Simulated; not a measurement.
Results of a calculation; reference values are marked as such.
Species: the manganese ion Mn14+. Configuration: [Ne] 3s1.

Code: a radial shooting solver on a logarithmic mesh with Libxc functionals. Model: scalar-relativistic Kohn-Sham, r2SCAN, spin-polarised, spherical densities, finite nucleus; open shells are filled with parallel spins first; meta-GGA in the generalised Kohn-Sham scheme; Fermi nuclear charge, rms radius 3.7057 fm.

Energy parts (Ry):
| part | energy |
|---|---|
| total | -2140.64697 |
| kinetic | 2166.87805 |
| electron-nucleus | -4716.72827 |
| Hartree | 489.62698 |
| exchange-correlation | -80.42373 |

Orbitals (lengths in bohr, moments of r in powers of bohr; r(90%) holds 90 % of the orbital's charge):
| orbital | occ. | eigenvalue (Ry) | <1/r> | r(90%) | <r^4> |
|---|---|---|---|---|---|
| 1s up | 1 | -506.6098 | 24.94 | 0.109 | 0.00006397 |
| 1s down | 1 | -506.5494 | 24.93 | 0.109 | 0.00006398 |
| 2s up | 1 | -85.84826 | 5.395 | 0.425 | 0.01365 |
| 2s down | 1 | -85.79185 | 5.391 | 0.425 | 0.01357 |
| 2p up | 3 | -77.53721 | 5.275 | 0.396 | 0.01035 |
| 2p down | 3 | -77.46350 | 5.276 | 0.396 | 0.01025 |
| 3s up | 1 | -31.12180 | 2.029 | 1.03 | 0.4779 |
| 3s down | 0 | -29.85272 | 2.028 | 1.04 | 0.5015 |

The highest occupied level is 3s up at -423.43 eV. The electron density at the nucleus is 1.324e+04 e/bohr^3 (large components only). Spin moment in Bohr magnetons: 1. The density falls to 0.001 e/bohr^3 at r = 1.50 bohr.

Time and hardware: the calculation behind this took 0.08 s (wall time) on one thread (processor not recorded).
